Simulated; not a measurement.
Consider the cleavage of the Si–Si bond: `BN(C)[SiH2][SiH3]` + `NN[SiH3]` → `NN([SiH3])[SiH3]` + `BN(C)[SiH3]`.

Isolated molecules relaxed with PBE0-D4/def2-TZVP; ΔE leaves out vibrations. CCSD(T)/CBS adds triple-zeta CCSD(T) − MP2 to the extrapolated MP2 energy (def2 sets, frozen cores). DFT in def2-TZVPP. One conformer a species, not always the lowest.

`BN(C)[SiH2][SiH3]`:

Z-matrix (Å, degrees):
```
C
N 1 1.458
H 1 1.095 2 111.0
H 1 1.090 2 109.8 3 120.1
H 1 1.094 2 111.0 3 -119.9
Si 2 1.758 1 115.8 3 60.0
B 2 1.393 1 121.8 3 -120.0
Si 6 2.336 2 112.2 1 -180.0
H 6 1.492 2 108.4 1 -57.4
H 6 1.492 2 108.4 1 57.4
H 7 1.200 2 119.4 1 180.0
H 7 1.199 2 119.8 1 -0.0
H 8 1.486 6 111.3 2 61.3
H 8 1.486 6 111.3 2 -61.3
H 8 1.490 6 107.3 2 180.0
```

`NN[SiH3]`:

```xyz
9

N     1.303    0.884    0.369
N    -0.027    0.491    0.605
Si   -0.859   -0.660   -0.354
H     1.915    0.076    0.322
H     1.367    1.387   -0.508
H    -0.368    0.825    1.490
H    -0.155   -1.977   -0.398
H    -0.967   -0.195   -1.767
H    -2.210   -0.830    0.240
```

`NN([SiH3])[SiH3]`:

```xyz
12

N    -1.167   -0.773   -0.746
N    -0.089   -0.079   -0.106
Si   -0.347    0.491    1.503
Si    1.273    0.015   -1.168
H    -1.416   -1.596   -0.206
H    -1.981   -0.170   -0.803
H     0.883    1.175    1.973
H    -0.682   -0.647    2.406
H    -1.506    1.429    1.538
H     0.932    0.752   -2.414
H     1.757   -1.340   -1.543
H     2.342    0.743   -0.434
```

`BN(C)[SiH3]`:

```xyz
12

B     0.153   -1.350   -0.922
N     0.101   -0.181   -0.162
C     1.220    0.752   -0.106
Si   -1.305    0.261    0.783
H    -0.794   -2.083   -0.934
H     1.145   -1.598   -1.549
H     2.038    0.385   -0.726
H     0.927    1.742   -0.468
H     1.587    0.867    0.919
H    -0.915    0.397    2.213
H    -2.347   -0.776    0.624
H    -1.809    1.585    0.328
```

(1) Is it downhill or uphill in electronic energy at CCSD(T)/CBS, and by how much? (Best estimate.)

(2) What do these levels give: PBE0-D4, r2SCANh, RPA@PBE/def2-TZVPP, HF/def2-SVP, MP2/def2-SVP, CCSD/def2-SVP? (Best estimate.)

Largest T1 diagnostic among the species: 0.013.

## Answers

(1) The program gave: Downhill: ΔE = -0.56 eV.

(2) The calculation gave: PBE0-D4 -0.38, r2SCANh -0.48, RPA@PBE/def2-TZVPP -0.61, HF/def2-SVP -0.67, MP2/def2-SVP -0.67, CCSD/def2-SVP -0.60 eV.

Leaving LDA and LC-ωPBE aside and taking each functional with its dispersion term where it has one, the values, not all of them listed here, spread over 0.26 eV, from BHLYP-D4 to PBE-D4. From BLYP to BHLYP (50 % exact exchange), in def2-TZVPP and without D4, ΔE moves by −0.10 eV.

Wall-clock times of runs on species here (9 to 15 atoms): LC-wPBE/def2-TZVPP single point (3 runs), 1.3 to 4 s each; PBE-D4/def2-TZVPP single point (4 runs), 1.4 to 4.5 s each; BHLYP-D4/def2-TZVPP single point (4 runs), 1.4 to 4.9 s each; CCSD(T)/def2-SVP single point (4 runs), 1.1 to 8.5 s each; PBE0-D4/def2-TZVP vibrational analysis (4 runs), 46 s to 4.5 min each; CCSD(T)/def2-TZVPP single point (4 runs), 17 s to 18 min each. They ran on 2 to 4 threads of Arm Neoverse V1 or Intel Xeon Platinum 8581C (where recorded). Some hosts were shared, so the times are rough. The program was a development build.
